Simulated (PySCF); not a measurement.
**Dipole moment and polarisability of ZnBr2(THF)2**

ZnBr2(THF)2, C8H16Br2O2Zn (singlet state).
Geometry (PBE0-D3(BJ)/def2-SVP, Å), atoms numbered from 1 in this order:
```
atom  x, y, z in Å
Zn1    1.2576    0.0110    1.0620
Br2    0.6152   -0.2956    3.2830
Br3    3.2581    0.3460   -0.0852
O4     0.0268    1.4981    0.2859
C5     0.5856    2.6729   -0.3308
C6    -0.5054    3.7259   -0.2278
C7    -1.2548    3.2957    1.0298
C8    -1.2411    1.7870    0.8912
H9     0.8786    2.4221   -1.3596
H10    1.4982    2.9533    0.2185
H11   -0.0951    4.7439   -0.1700
H12   -1.1724    3.6818   -1.1038
H13   -0.6976    3.5918    1.9329
H14   -2.2712    3.7066    1.1012
H15   -1.2889    1.2423    1.8453
H16   -2.0417    1.4257    0.2226
O17    0.2673   -1.4783    0.0046
C18   -0.2002   -2.6781    0.6446
C19   -0.3348   -3.6956   -0.4772
C20    0.7105   -3.2181   -1.4808
C21    0.5681   -1.7133   -1.3788
H22   -1.1419   -2.4527    1.1643
H23    0.5396   -2.9784    1.4036
H24   -0.1705   -4.7242   -0.1272
H25   -1.3408   -3.6492   -0.9240
H26    1.7212   -3.5207   -1.1630
H27    0.5452   -3.5926   -2.5006
H28    1.4816   -1.1517   -1.6220
H29   -0.2680   -1.3341   -1.9915
```

Level: CAM-B3LYP/def2-SVPD (PySCF), static field, nuclei fixed, core orbitals frozen in the response. The polarisability tensor in these axes (au):

```
x   159.49   0.28  -9.86
y     0.28 169.58  -0.40
z    -9.86  -0.40 164.97
```

Task: What are the eigenvalues, a third of the trace, and Δα (Δα² = ½Σ(αi − αj)² over the three pairs)?

Result: Principal values 151.99, 169.50 and 172.54 au; mean 164.68 au = 24.40 Å³ = 27.15 × 10⁻⁴⁰ C²·m²/J; Δα = 19.21 au (12 % of the mean).

Task: What is the dipole moment, and where does it point?

Result: (-5.78, -0.03, -4.72) D, 7.46 D in size, pointing from the negative to the positive side. Measured along this direction, the outermost atoms are Br2 and Br3 at the negative end and H25 and H12 at the positive end.

Task: Estimate the molar refractivity from the static electronic polarisability.

Result: Lorentz–Lorenz: R = (4π/3)N_A α = 2.5225 cm³/(mol·Å³) × 24.40 Å³ = 61.6 cm³/mol, in the limit of long wavelengths.

Task: In TDDFT the mean static polarisability is Σ f/ω² over all singlet excitations (ω in hartree). How much of it do the 15 lowest give? Their energies (eV) and oscillator strengths: 6.30, 0.0545; 6.35, 0.0002; 6.48, 0.1093; 6.59, 0.1631; 7.36, 0.1979; 7.42, 0.0034; 7.44, 0.0040; 7.46, 0.0014; 7.49, 0.0020; 7.54, 0.0120; 7.62, 0.0091; 7.63, 0.0035; 7.66, 0.0012; 7.71, 0.0067; 7.74, 0.0792.

Result: They add up to 9.97 au, 6.1 % of the 164.68 au; the largest single term is 2.78 au, from the state at 6.59 eV. Terms in order: 1.02, 0.00, 1.93, 2.78, 2.70, 0.05, 0.05, 0.02, 0.03, 0.16, 0.12, 0.05, 0.02, 0.08, 0.98 au. Higher excitations give the rest. The strengths listed sum to 0.647.

Task: Rayleigh depolarisation ratio (linearly polarised light, static tensor)?

Result: ρ = 3Δα²/(45ᾱ² + 4Δα²) = 1107.6/(1220379 + 1476.8) = 0.000906.

Isolated species at its PBE0-D3(BJ)/def2-SVP geometry, gas phase. The calculation is non-relativistic, for bromine too.

The TDDFT CAM-B3LYP/def2-SVPD run behind this (29 atoms in its input) needed 4 min on 2 threads of AMD EPYC 9R45, with a peak memory of 4.6 GiB. The host was shared with other jobs, which can slow a run.
